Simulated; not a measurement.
`C[SiH](O)S[SiH3]` + CH₃OH → `CO[SiH](C)O` + `[SiH3]S`  (ligand exchange at the Si–S bond)

Calculated with an electronic-structure code (gas phase, PBE0-D4/def2-TZVP geometries, no zero-point term in ΔE). CCSD(T)/CBS adds triple-zeta CCSD(T) − MP2 to the extrapolated MP2 energy (def2 sets, frozen cores). This one scheme is used for every species. Functionals use def2-TZVPP. B3LYP here is the variant with VWN-RPA as its local correlation; programs differ in this. Each species was taken in one conformer, which may not be the lowest.

(1) Is it downhill or uphill in electronic energy at CCSD(T)/CBS, and by how much? (An estimate is asked.)

(2) What do these levels give: r2SCAN-D4, r2SCAN, B3LYP, SCS-MP2/def2-TZVPP, SCS-MP2/def2-QZVPP, CCSD/CBS(def2)? (Best estimate.)

Largest T1 diagnostic among the species: 0.011.

Results:

(1) The calculation gave: Downhill: ΔE = -8.3 kcal/mol.

(2) The calculation gave: r2SCAN-D4 -8.1, r2SCAN -8.4, B3LYP -10.8, SCS-MP2/def2-TZVPP -9.5, SCS-MP2/def2-QZVPP -9.0, CCSD/CBS(def2) -9.2 kcal/mol.

The D4 term adds +1.9 kcal/mol with B3LYP and +1.0 kcal/mol with PBE0; it sums over pairs of atoms, weighted by their polarisabilities, and B3LYP, whose exchange is more repulsive, gets the larger term. In def2-TZVPP, CCSD(T) changes the Hartree–Fock value by +3.9 kcal/mol (the triples alone add +0.9 kcal/mol) and MP2 changes it by +5.1 kcal/mol.

Wall times of runs on species here (6 to 13 atoms): PBE0-D4/def2-TZVPP single point (4 runs), 1.2 to 13 s each on 2 to 4 threads, plus one NVIDIA H100 GPU for one of the runs; CCSD(T)/def2-QZVPP single point, 87 s on 2 threads. They ran on AMD EPYC 7R13 or Intel Xeon 6975P-C (where recorded). Some hosts and some GPUs were shared, so the times are rough. The program was a development build.
